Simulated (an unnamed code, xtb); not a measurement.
GFN2-xTB against PBE0-D3(BJ) for C4H5B (SMILES B1C=CC=C1), multiplicity 1. Each level is taken at its own relaxed geometries (xtb for GFN2-xTB; the unnamed code for the rest; where no basis is named, def2-TZVP; DFT functionals carry a dispersion term only where D3 is named).

The structure compared is the lowest at PBE0-D3(BJ) among those that both levels reach and that pass the checks made (modes over 15 cm⁻¹, clear bonding, no singlet with degenerate open orbitals and, where defined, T1 under 0.022 for singlets or 0.03 for open shells and <S²> within 0.1 of the pure value). Its geometry at PBE0-D3(BJ):

```xyz
10

B      0.3763     1.2250     0.1200
C      1.2857    -0.0633     0.0980
C      0.4508    -1.0974    -0.0446
C     -0.9869    -0.6477    -0.1263
C     -1.0958     0.6816    -0.0375
H      0.7255     2.3617     0.2315
H      2.3599    -0.1663     0.1761
H      0.7253    -2.1468    -0.0998
H     -1.8015    -1.3565    -0.2434
H     -2.0394     1.2097    -0.0741
```
Charge 0, spin multiplicity 1.

```csv
quantity,GFN2-xTB,PBE0-D3(BJ),GFN2-xTB − PBE0-D3(BJ)
mean B–H bond (Å),1.165,1.194,-0.029
mean C–B bond (Å),1.576,1.577,-0.002
shortest C–C bond (Å),1.336,1.337,0.000
longest C–C bond (Å),1.488,1.509,-0.021
mean C–H bond (Å),1.079,1.084,-0.005
highest mode (cm⁻¹),3104,3231,-126
harmonic zero-point energy (kcal/mol),46.78,48.28,-1.51
```

The ab initio and DFT runs are restricted. Only some starts were tried; other isomers or loose complexes may lie lower. Modes are matched by rank, not by symmetry. 

PBE0-D3(BJ) is itself an approximate functional, so these are differences between two approximations. Differences are taken before rounding.
Bonds are judged by distance (1.2 times the sum of covalent radii, 1.32 for bridging hydrogen, 1.5 where pieces are held stiffly; atoms across a flat four-ring of two O, N, S or halogen bridges, and doubly bridged s-block atoms, are not joined).
